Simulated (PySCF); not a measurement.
Numbering as in the mapped SMILES `[CH:1]#[C:2][C@:3]([CH3:4])([SiH2:5][CH3:6])[C:7]([CH3:8])=[O:9]` (H(Xn): hydrogen on atom n). Ha(Si5) is pro-R; Hb(Si5) is pro-S.

Calculated, not measured (PySCF 2.14): GIAO PBE0/pcSseg-1 shieldings, geometry from GFN2-xTB. A single conformation, rapidly exchanging positions averaged, no relativistic terms, no solvent.

Predict the 2D correlation tables (HSQC, COSY, HMBC).

## Answers



HSQC (one-bond C–H):
| δH | δC |
| --- | --- |
| 2.59 (H(C8)) | 33.6 (C8) |
| 2.12 (H(C1)) | 82.7 (C1) |
| 1.56 (H(C4)) | 21.7 (C4) |
| 0.17 (H(C6)) | -9.1 (C6) |

COSY cross peaks (H two or three bonds apart, from the bond graph; peaks can be absent where the dihedral angle is near 90°):
| δH | δH |
| --- | --- |
| 4.26 (Ha(Si5)) | 4.21 (Hb(Si5)) |
| 4.26 (Ha(Si5)) | 0.17 (H(C6)) |
| 4.21 (Hb(Si5)) | 0.17 (H(C6)) |

HMBC (two and three bonds, from the bond graph):
| δH | δC |
| --- | --- |
| 4.26 (Ha(Si5)) | 213.7 (C7), 91.6 (C2), 40.9 (C3), 21.7 (C4), -9.1 (C6) |
| 4.21 (Hb(Si5)) | 213.7 (C7), 91.6 (C2), 40.9 (C3), 21.7 (C4), -9.1 (C6) |
| 2.59 (H(C8)) | 213.7 (C7), 40.9 (C3) |
| 2.12 (H(C1)) | 91.6 (C2), 40.9 (C3) |
| 1.56 (H(C4)) | 213.7 (C7), 91.6 (C2), 40.9 (C3) |
| 0.17 (H(C6)) | 40.9 (C3) |

Chemical shifts δ = σref − σ; TMS for $^{1}$H (σ = 31.72 ppm), $^{13}$C (σ = 186.93 ppm), all at this level.

Short H···H contacts in this conformer between protons four or more bonds apart (candidates for NOE cross peaks, intensity ∝ r⁻⁶): Ha(Si5)···H(C8) 2.63 Å, H(C4)···H(C6) 2.79 Å.

Shifts are as computed. Against solution values, carbons near 30 ppm lie about +3 ppm off and those near 130 ppm about +5 ppm. Of 1211 compounds with measured shifts, 218 miss one by over three times the rms of a fit or turn the order of signals round; such compounds aren't used in these exercises.

Run time: the PBE0/pcSseg-1 NMR shielding run behind this (21 atoms in its input) took 94 s of wall time on one thread of Arm Neoverse N1, with a peak memory of 1 GiB. The host was shared with other jobs, which can slow a run.
